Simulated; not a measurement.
# Molecular dynamics of H$_{21}$O$_{10}$F

Input file:

```yaml
crystal:
  lattice:
    - [6.938232, 0.0, 0.0]
    - [0.0, 6.938232, 0.0]
    - [0.0, 0.0, 6.938232]
  atoms:
    - { symbol: O, position: [0.82509966, 0.68063125, 0.57036563] }
    - { symbol: H, position: [0.89437719, 0.79153439, 0.5013209] }
    - { symbol: H, position: [0.74700222, 0.74618356, 0.66909901] }
    - { symbol: O, position: [0.19951506, 0.214477, 0.58722909] }
    - { symbol: H, position: [0.16485737, 0.34659639, 0.55229483] }
    - { symbol: H, position: [0.34313341, 0.21613523, 0.57517154] }
    - { symbol: O, position: [0.97511554, -0.03823239, 0.37523759] }
    - { symbol: H, position: [1.06209328, 0.05206249, 0.44358111] }
    - { symbol: H, position: [0.87918563, 0.0408288, 0.30642194] }
    - { symbol: O, position: [0.25407215, 1.05571921, 0.94889005] }
    - { symbol: H, position: [0.20948379, 1.1087463, 0.8237572] }
    - { symbol: H, position: [0.19226326, 0.9297196, 0.95945796] }
    - { symbol: O, position: [0.72285957, 0.16961064, 0.13972085] }
    - { symbol: H, position: [0.6032491, 0.19223742, 0.21308288] }
    - { symbol: H, position: [0.78672325, 0.29697888, 0.13789111] }
    - { symbol: O, position: [0.262302, 0.59360857, 0.42733871] }
    - { symbol: H, position: [0.18510869, 0.54921684, 0.31575395] }
    - { symbol: H, position: [0.39575455, 0.58499611, 0.37982362] }
    - { symbol: O, position: [0.0798325, 0.41292455, 0.11216415] }
    - { symbol: H, position: [0.12667977, 0.48863338, 0.00100534] }
    - { symbol: H, position: [0.13810109, 0.28553204, 0.09055528] }
    - { symbol: O, position: [0.62076295, 0.9183765, 0.84012872] }
    - { symbol: H, position: [0.69035106, 0.98488839, 0.94447978] }
    - { symbol: H, position: [0.48555597, 0.9546504, 0.87046909] }
    - { symbol: O, position: [0.5849502, 0.20699759, 0.56845483] }
    - { symbol: H, position: [0.66722241, 0.31760142, 0.59344406] }
    - { symbol: H, position: [0.62482273, 0.10733332, 0.66390677] }
    - { symbol: O, position: [0.25849866, 0.6426338, 0.83005081] }
    - { symbol: H, position: [0.39628891, 0.63205254, 0.8536677] }
    - { symbol: H, position: [0.24548326, 0.63036063, 0.68855392] }
    - { symbol: F, position: [0.63489698, 0.55890525, 0.3067199] }
    - { symbol: H, position: [0.7164414, 0.6120716, 0.42126119] }
basis:
  ecutwfc: 420.0
kpoints:
  mp_grid: { grid: [1, 1, 1] }
hamiltonian:
  xc: pbe
  dispersion: d3bj
scf:
  occupations: { method: fermi_dirac, width: 0.05 }
  lower_state_search: "off"
md:
  timestep: 0.5
  n_steps: 300
  ensemble: nvt_langevin
  temperature: 300.0
  initial_velocities: maxwell_boltzmann
  seed: 480486
  friction: 0.02
```

Command:

```bash
$ dft run input.yaml --threads 1 --pin off --max-ram 3072MiB --backend cpu --events-out ev --progress --plain --runs-dir out
```

It starts from a partly relaxed structure (largest force component 0.56 eV/Å).

Output, in part (step lines):

```
md step     0: t =     0.00 fs  T =   290.6 K  F+E_penalty+E_count = -6822.29510705 eV  E_kin = 1.202118 eV  (8 SCF iters)
md step     1: t =     0.50 fs  T =   296.6 K  F+E_penalty+E_count = -6822.28649894 eV  E_kin = 1.226895 eV  (8 SCF iters)
md step     2: t =     1.00 fs  T =   288.2 K  F+E_penalty+E_count = -6822.23923891 eV  E_kin = 1.191886 eV  (8 SCF iters)
md step     3: t =     1.50 fs  T =   259.3 K  F+E_penalty+E_count = -6822.16381240 eV  E_kin = 1.072578 eV  (8 SCF iters)
md step     4: t =     2.00 fs  T =   230.5 K  F+E_penalty+E_count = -6822.07920250 eV  E_kin = 0.953512 eV  (7 SCF iters)
md step     5: t =     2.50 fs  T =   216.2 K  F+E_penalty+E_count = -6822.00763598 eV  E_kin = 0.894245 eV  (6 SCF iters)
md step     6: t =     3.00 fs  T =   201.1 K  F+E_penalty+E_count = -6821.96401913 eV  E_kin = 0.831703 eV  (6 SCF iters)
md step     7: t =     3.50 fs  T =   194.3 K  F+E_penalty+E_count = -6821.94238161 eV  E_kin = 0.803558 eV  (6 SCF iters)
[... lines left out ...]
md step   300: t =   150.00 fs  T =   271.5 K  F+E_penalty+E_count = -6821.26352478 eV  E_kin = 1.123183 eV  (8 SCF iters)
```

The steps, from the saved trajectory:

| time (fs) | T (K) | potential energy less start (eV) |
| --- | --- | --- |
| 0.0 | 291 | 0.000 |
| 5.0 | 197 | 0.399 |
| 10.0 | 197 | 0.459 |
| 15.0 | 197 | 0.682 |
| 20.0 | 265 | 0.588 |
| 25.0 | 239 | 0.836 |
| 30.0 | 289 | 0.960 |
| 35.0 | 232 | 1.065 |
| 40.0 | 237 | 1.082 |
| 45.0 | 233 | 1.137 |
| 50.0 | 254 | 0.863 |
| 55.0 | 269 | 0.778 |
| 60.0 | 247 | 0.831 |
| 65.0 | 201 | 1.040 |
| 70.0 | 219 | 0.998 |
| 75.0 | 271 | 0.972 |
| 80.0 | 321 | 1.004 |
| 85.0 | 293 | 1.037 |
| 90.0 | 326 | 1.126 |
| 95.0 | 329 | 0.988 |
| 100.0 | 311 | 1.015 |
| 105.0 | 305 | 1.091 |
| 110.0 | 303 | 1.204 |
| 115.0 | 273 | 1.306 |
| 120.0 | 283 | 1.204 |
| 125.0 | 280 | 1.226 |
| 130.0 | 249 | 1.209 |
| 135.0 | 318 | 0.952 |
| 140.0 | 356 | 0.778 |
| 145.0 | 328 | 0.854 |
| 150.0 | 272 | 1.032 |

All steps were run. A run of 0.15 ps of so small a system gives no equilibrium averages. Limits of this set-up: coarse k mesh.

Mean squared displacements from the first frame to the last, about the centre of mass: O 0.15 Å², H 0.20 Å², F 0.11 Å².

Last frame:

```xyz
32
Lattice="6.9382 0.0000 0.0000 0.0000 6.9382 0.0000 0.0000 0.0000 6.9382" Properties=species:S:1:pos:R:3
O 5.540 4.870 3.837
H 6.130 5.598 3.502
H 5.381 5.122 4.748
O 1.416 1.390 4.242
H 1.113 2.304 4.388
H 2.431 1.394 4.331
O 7.099 -0.158 2.506
H 7.468 0.442 3.166
H 6.416 0.268 1.916
O 1.905 7.643 6.859
H 1.534 7.702 5.912
H 1.384 6.971 7.316
O 5.301 1.381 1.162
H 4.569 1.801 1.633
H 5.763 2.135 0.778
O 1.644 4.104 3.119
H 1.010 4.550 2.560
H 2.526 4.158 2.705
O 0.075 3.151 0.570
H 0.517 3.726 -0.042
H 0.898 2.642 0.878
O 4.254 6.396 6.202
H 4.731 7.019 6.743
H 3.289 6.560 6.510
O 3.986 0.913 4.006
H 4.548 1.716 4.111
H 4.083 0.289 4.788
O 1.608 4.739 5.666
H 2.543 4.796 6.014
H 1.791 4.506 4.655
F 4.055 4.138 2.156
H 4.645 4.424 2.926
```

The run took 9.3 min on 1 thread of Arm Neoverse V1, with other jobs on the host, peak memory 0.42 GiB.
